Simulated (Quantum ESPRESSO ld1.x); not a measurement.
Task: Species: U+. Configuration: [Rn] 5f3 7s2 (the NIST ground configuration). Method: scalar-relativistic Kohn-Sham, BLYP, spin-unpolarised, spherical densities, point nucleus; computed with ld1.x of Quantum ESPRESSO 7.5. Some entries of the table are withheld. Estimate them.

orbital  occ.  eigenvalue (eV)  <1/r> (bohr^-1)
1s          2          -116128            123.1
2s          2         -21718.8              (1)
2p          6         -18032.0            24.15
3s          2         -5488.69            10.68
3p          6         -4465.90              (2)
3d         10              (3)            8.647
4s          2              (4)            4.657
4p          6         -1069.88            4.092
4d         10              (5)            3.697
4f         14         -379.846            3.353
5s          2         -317.443            2.099
5p          6         -214.291            1.808
5d         10         -106.069            1.497
6s          2         -55.0873           0.8972
6p          6         -30.3106           0.7138
5f          3         -10.4174           0.9192
7s          2              (6)           0.3397

Result: 
(1) 2s <1/r> (bohr^-1): 28.98
(2) 3p <1/r> (bohr^-1): 9.319
(3) 3d eigenvalue (eV): -3581.85
(4) 4s eigenvalue (eV): -1403.76
(5) 4d eigenvalue (eV): -734.925
(6) 7s eigenvalue (eV): -9.8238

Timing: the calculation behind this took 1.5 s on one thread (processor not recorded).
